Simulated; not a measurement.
Calculation: B3LYP-D3(BJ)/def2-TZVP run with an electronic-structure code. In this run the bonds changed from the drawn structure [O]C(=O)S. No frequencies were computed at this level; a stability line speaks of the orbitals, not of the geometry.

Input:
```yaml
crystal:
  periodic: [false, false, false]
  atoms:
    - { symbol: O, position_ang: [-1.184817, 1.229056, -0.044051] }
    - { symbol: C, position_ang: [-0.623759, -0.036928, 0.01294] }
    - { symbol: O, position_ang: [-1.210721, -1.078037, -0.383166] }
    - { symbol: S, position_ang: [1.010862, -0.203601, 0.679926] }
    - { symbol: H, position_ang: [2.008435, 0.08951, -0.265647] }
basis:
  gaussian: { orbitals: def2-tzvp }
hamiltonian:
  xc: b3lyp
  dispersion: d3bj
relax:
  max_steps: 150
magnetization:
  spin_polarized: true
  initial_magnetization: 1
```

Output:

```
[...]
relax step  39: F+E_penalty+E_count = -15985.31002163 eV  Δ(F+E_penalty+E_count) = -2.725e-4 eV  max|allowed force component| = 4.817e-2 eV/Å  Δτ_max = 0.0490 Å  (59 SCF iters, accepted)
these checks for a lower state are left out or cut short: starts, cluster_reference, orbital_swaps, neighbouring_geometries, increment
797 factors; their error is unknown
mean field -15985.19026579 eV, -587.4449071166 hartree, gradient 1.0e-7 eV, S^2 0.754066; 0 other end points of the search recorded, 0 dependent functions left out
reference -15985.19048720 eV, -587.4449152532 hartree; 20, 19 occupied and 116, 117 virtual orbitals, 797 factors
relax step  40: F+E_penalty+E_count = -15985.30959992 eV  Δ(F+E_penalty+E_count) = +4.217e-4 eV  max|allowed force component| = 1.746e-1 eV/Å  Δτ_max = 0.0828 Å  (93 SCF iters, rejected (line search))
these checks for a lower state are left out or cut short: starts, cluster_reference, orbital_swaps, neighbouring_geometries, increment
797 factors; their error is unknown
mean field evaluation 512: about -15985.1902 eV, gradient 2.0e-4 eV
mean field -15985.19024849 eV, -587.4449064810 hartree, gradient 9.8e-8 eV, S^2 0.754064; 0 other end points of the search recorded, 0 dependent functions left out
reference -15985.19047004 eV, -587.4449146228 hartree; 20, 19 occupied and 116, 117 virtual orbitals, 797 factors
relax step  41: F+E_penalty+E_count = -15985.31025864 eV  Δ(F+E_penalty+E_count) = -2.370e-4 eV  max|allowed force component| = 3.385e-2 eV/Å  Δτ_max = 0.0403 Å  (91 SCF iters, accepted)
these checks for a lower state are left out or cut short: starts, cluster_reference, orbital_swaps, neighbouring_geometries, increment
797 factors; their error is unknown
mean field -15985.18995671 eV, -587.4448957580 hartree, gradient 7.2e-6 eV, S^2 0.754064; 0 other end points of the search recorded, 0 dependent functions left out
reference -15985.19017771 eV, -587.4449038799 hartree; 20, 19 occupied and 116, 117 virtual orbitals, 797 factors
relax step  42: F+E_penalty+E_count = -15985.31042388 eV  Δ(F+E_penalty+E_count) = -1.652e-4 eV  max|allowed force component| = 6.318e-2 eV/Å  Δτ_max = 0.0415 Å  (54 SCF iters, accepted)
these checks for a lower state are left out or cut short: starts, cluster_reference, orbital_swaps, neighbouring_geometries, increment
797 factors; their error is unknown
mean field evaluation 544: about -15985.1910 eV, gradient 6.6e-6 eV
mean field -15985.19102742 eV, -587.4449351062 hartree, gradient 2.1e-6 eV, S^2 0.754062; 0 other end points of the search recorded, 0 dependent functions left out
reference -15985.19124878 eV, -587.4449432407 hartree; 20, 19 occupied and 116, 117 virtual orbitals, 797 factors
relax step  43: F+E_penalty+E_count = -15985.31051860 eV  Δ(F+E_penalty+E_count) = -9.472e-5 eV  max|allowed force component| = 8.038e-2 eV/Å  Δτ_max = 0.0303 Å  (58 SCF iters, accepted)
these checks for a lower state are left out or cut short: starts, cluster_reference, orbital_swaps, neighbouring_geometries, increment
797 factors; their error is unknown
mean field -15985.18934044 eV, -587.4448731106 hartree, gradient 2.2e-7 eV, S^2 0.754062; 0 other end points of the search recorded, 0 dependent functions left out
reference -15985.18956183 eV, -587.4448812468 hartree; 20, 19 occupied and 116, 117 virtual orbitals, 797 factors
relax step  44: F+E_penalty+E_count = -15985.31061022 eV  Δ(F+E_penalty+E_count) = -9.162e-5 eV  max|allowed force component| = 1.029e-1 eV/Å  Δτ_max = 0.0384 Å  (92 SCF iters, accepted)
these checks for a lower state are left out or cut short: starts, cluster_reference, orbital_swaps, neighbouring_geometries, increment
797 factors; their error is unknown
mean field -15985.19079349 eV, -587.4449265093 hartree, gradient 9.6e-6 eV, S^2 0.754060; 0 other end points of the search recorded, 0 dependent functions left out
reference -15985.19101525 eV, -587.4449346588 hartree; 20, 19 occupied and 116, 117 virtual orbitals, 797 factors
relax step  45: F+E_penalty+E_count = -15985.31095754 eV  Δ(F+E_penalty+E_count) = -3.473e-4 eV  max|allowed force component| = 5.921e-2 eV/Å  Δτ_max = 0.0204 Å  (56 SCF iters, accepted)
these checks for a lower state are left out or cut short: starts, cluster_reference, orbital_swaps, neighbouring_geometries, increment
797 factors; their error is unknown
mean field evaluation 576: about -15985.1908 eV, gradient 1.5e-3 eV
mean field -15985.19084999 eV, -587.4449285856 hartree, gradient 2.2e-7 eV, S^2 0.754057; 0 other end points of the search recorded, 0 dependent functions left out
reference -15985.19107175 eV, -587.4449367352 hartree; 20, 19 occupied and 116, 117 virtual orbitals, 797 factors
relax step  46: F+E_penalty+E_count = -15985.31118167 eV  Δ(F+E_penalty+E_count) = -2.241e-4 eV  max|allowed force component| = 4.402e-3 eV/Å  Δτ_max = 0.0227 Å  (90 SCF iters, accepted)
these checks for a lower state are left out or cut short: starts, cluster_reference, orbital_swaps, neighbouring_geometries, increment
797 factors; their error is unknown
mean field -15985.19095291 eV, -587.4449323678 hartree, gradient 9.1e-6 eV, S^2 0.754057; 0 other end points of the search recorded, 0 dependent functions left out
reference -15985.19117342 eV, -587.4449404715 hartree; 20, 19 occupied and 116, 117 virtual orbitals, 797 factors
relax step  47: F+E_penalty+E_count = -15985.31130792 eV  Δ(F+E_penalty+E_count) = -1.262e-4 eV  max|allowed force component| = 8.323e-2 eV/Å  Δτ_max = 0.0628 Å  (59 SCF iters, accepted)
these checks for a lower state are left out or cut short: starts, cluster_reference, orbital_swaps, neighbouring_geometries, increment
797 factors; their error is unknown
mean field evaluation 608: about -15985.1912 eV, gradient 4.7e-6 eV
mean field -15985.19116218 eV, -587.4449400586 hartree, gradient 9.3e-8 eV, S^2 0.754055; 0 other end points of the search recorded, 0 dependent functions left out
reference -15985.19138248 eV, -587.4449481542 hartree; 20, 19 occupied and 116, 117 virtual orbitals, 797 factors
relax step  48: F+E_penalty+E_count = -15985.31152664 eV  Δ(F+E_penalty+E_count) = -2.187e-4 eV  max|allowed force component| = 2.574e-2 eV/Å  Δτ_max = 0.0071 Å  (100 SCF iters, accepted)
these checks for a lower state are left out or cut short: starts, cluster_reference, orbital_swaps, neighbouring_geometries, increment
797 factors; their error is unknown
mean field -15985.19115936 eV, -587.4449399546 hartree, gradient 5.5e-6 eV, S^2 0.754055; 0 other end points of the search recorded, 0 dependent functions left out
reference -15985.19137964 eV, -587.4449480498 hartree; 20, 19 occupied and 116, 117 virtual orbitals, 797 factors
relax step  49: F+E_penalty+E_count = -15985.31153063 eV  Δ(F+E_penalty+E_count) = -3.985e-6 eV  max|allowed force component| = 2.444e-2 eV/Å  Δτ_max = 0.0007 Å  (46 SCF iters, accepted)
these checks for a lower state are left out or cut short: starts, cluster_reference, orbital_swaps, neighbouring_geometries, increment
797 factors; their error is unknown
mean field -15985.19127056 eV, -587.4449440414 hartree, gradient 7.8e-6 eV, S^2 0.754055; 0 other end points of the search recorded, 0 dependent functions left out
reference -15985.19149018 eV, -587.4449521123 hartree; 20, 19 occupied and 116, 117 virtual orbitals, 797 factors
relax step  50: F+E_penalty+E_count = -15985.31164657 eV  Δ(F+E_penalty+E_count) = -1.159e-4 eV  max|allowed force component| = 5.111e-2 eV/Å  Δτ_max = 0.0419 Å  (56 SCF iters, accepted)
these checks for a lower state are left out or cut short: starts, cluster_reference, orbital_swaps, neighbouring_geometries, increment
797 factors; their error is unknown
mean field evaluation 640: about -15985.1913 eV, gradient 2.8e-5 eV
mean field -15985.19125459 eV, -587.4449434546 hartree, gradient 1.1e-7 eV, S^2 0.754054; 0 other end points of the search recorded, 0 dependent functions left out
reference -15985.19147414 eV, -587.4449515228 hartree; 20, 19 occupied and 116, 117 virtual orbitals, 797 factors
relax step  51: F+E_penalty+E_count = -15985.31177532 eV  Δ(F+E_penalty+E_count) = -1.287e-4 eV  max|allowed force component| = 3.199e-2 eV/Å  Δτ_max = 0.0284 Å  (93 SCF iters, accepted)
these checks for a lower state are left out or cut short: starts, cluster_reference, orbital_swaps, neighbouring_geometries, increment
797 factors; their error is unknown
mean field -15985.19267418 eV, -587.4449956232 hartree, gradient 7.5e-8 eV, S^2 0.754053; 0 other end points of the search recorded, 0 dependent functions left out
reference -15985.19289478 eV, -587.4450037304 hartree; 20, 19 occupied and 116, 117 virtual orbitals, 797 factors
relax step  52: F+E_penalty+E_count = -15985.31174057 eV  Δ(F+E_penalty+E_count) = +3.475e-5 eV  max|allowed force component| = 5.592e-2 eV/Å  Δτ_max = 0.0568 Å  (94 SCF iters, rejected (line search))
these checks for a lower state are left out or cut short: starts, cluster_reference, orbital_swaps, neighbouring_geometries, increment
797 factors; their error is unknown
mean field evaluation 672: about -15985.1913 eV, gradient 7.8e-6 eV
mean field -15985.19130022 eV, -587.4449451313 hartree, gradient 7.8e-6 eV, S^2 0.754052; 0 other end points of the search recorded, 0 dependent functions left out
reference -15985.19151997 eV, -587.4449532070 hartree; 20, 19 occupied and 116, 117 virtual orbitals, 797 factors
relax step  53: F+E_penalty+E_count = -15985.31190310 eV  Δ(F+E_penalty+E_count) = -1.278e-4 eV  max|allowed force component| = 1.314e-2 eV/Å  Δτ_max = 0.0281 Å  (58 SCF iters, accepted)
these checks for a lower state are left out or cut short: starts, cluster_reference, orbital_swaps, neighbouring_geometries, increment
797 factors; their error is unknown
mean field -15985.19218956 eV, -587.4449778140 hartree, gradient 2.1e-6 eV, S^2 0.754053; 0 other end points of the search recorded, 0 dependent functions left out
reference -15985.19241056 eV, -587.4449859355 hartree; 20, 19 occupied and 116, 117 virtual orbitals, 797 factors
relax step  54: F+E_penalty+E_count = -15985.31187714 eV  Δ(F+E_penalty+E_count) = +2.596e-5 eV  max|allowed force component| = 6.699e-2 eV/Å  Δτ_max = 0.0577 Å  (55 SCF iters, rejected (line search))
these checks for a lower state are left out or cut short: starts, cluster_reference, orbital_swaps, neighbouring_geometries, increment
797 factors; their error is unknown
mean field -15985.19184877 eV, -587.4449652902 hartree, gradient 8.3e-6 eV, S^2 0.754051; 0 other end points of the search recorded, 0 dependent functions left out
reference -15985.19206915 eV, -587.4449733890 hartree; 20, 19 occupied and 116, 117 virtual orbitals, 797 factors
relax step  55: F+E_penalty+E_count = -15985.31200100 eV  Δ(F+E_penalty+E_count) = -9.790e-5 eV  max|allowed force component| = 1.012e-2 eV/Å  Δτ_max = 0.0279 Å  (58 SCF iters, accepted)
these checks for a lower state are left out or cut short: starts, cluster_reference, orbital_swaps, neighbouring_geometries, increment
797 factors; their error is unknown
mean field evaluation 704: about -15985.1917 eV, gradient 1.5e-3 eV
mean field -15985.19172132 eV, -587.4449606066 hartree, gradient 9.9e-6 eV, S^2 0.754053; 0 other end points of the search recorded, 0 dependent functions left out
reference -15985.19194246 eV, -587.4449687333 hartree; 20, 19 occupied and 116, 117 virtual orbitals, 797 factors
relax step  56: F+E_penalty+E_count = -15985.31186886 eV  Δ(F+E_penalty+E_count) = +1.321e-4 eV  max|allowed force component| = 7.745e-2 eV/Å  Δτ_max = 0.0492 Å  (54 SCF iters, rejected (line search))
these checks for a lower state are left out or cut short: starts, cluster_reference, orbital_swaps, neighbouring_geometries, increment
797 factors; their error is unknown
mean field -15985.19150544 eV, -587.4449526728 hartree, gradient 9.3e-6 eV, S^2 0.754050; 0 other end points of the search recorded, 0 dependent functions left out
reference -15985.19172584 eV, -587.4449607724 hartree; 20, 19 occupied and 116, 117 virtual orbitals, 797 factors
relax step  57: F+E_penalty+E_count = -15985.31162252 eV  Δ(F+E_penalty+E_count) = +3.785e-4 eV  max|allowed force component| = 1.837e-1 eV/Å  Δτ_max = 0.0073 Å  (58 SCF iters, rejected (line search))
these checks for a lower state are left out or cut short: starts, cluster_reference, orbital_swaps, neighbouring_geometries, increment
797 factors; their error is unknown
mean field evaluation 736: about -15985.1918 eV, gradient 3.7e-8 eV
mean field -15985.19184968 eV, -587.4449653236 hartree, gradient 7.9e-8 eV, S^2 0.754051; 0 other end points of the search recorded, 0 dependent functions left out
reference -15985.19207013 eV, -587.4449734248 hartree; 20, 19 occupied and 116, 117 virtual orbitals, 797 factors
relax step  58: F+E_penalty+E_count = -15985.31201374 eV  Δ(F+E_penalty+E_count) = -1.274e-5 eV  max|allowed force component| = 7.266e-3 eV/Å  Δτ_max = 0.0037 Å  (100 SCF iters, accepted)
797 factors; their error is unknown
mean field evaluation 768: about -15985.1895 eV, gradient 6.5e-2 eV
mean field -15985.19184968 eV, -587.4449653236 hartree, gradient 7.9e-8 eV, S^2 0.754051; 3 other end points of the search recorded, 0 dependent functions left out
reference -15985.19207013 eV, -587.4449734248 hartree; 20, 19 occupied and 116, 117 virtual orbitals, 797 factors
Total energy: -15985.31223419 eV, -587.4493893726 hartree
Atom 0 at    -1.714222     1.060500     0.132598 Å, force     0.003549    -0.007266    -0.001599 eV/Å
Atom 1 at    -1.341307     0.043207    -0.278785 Å, force    -0.002881     0.000930    -0.000952 eV/Å
Atom 2 at    -0.987145    -0.978784    -0.699491 Å, force    -0.000133     0.006612     0.002716 eV/Å
Atom 3 at     1.883622     0.380187     0.911778 Å, force     0.000829    -0.002497    -0.004472 eV/Å
Atom 4 at     2.159051    -0.505110    -0.066098 Å, force    -0.001364     0.002221     0.004307 eV/Å
Dipole moment:     0.084332    -0.103041    -0.107456 e Å
```

Cost: very roughly 11 core-minutes.
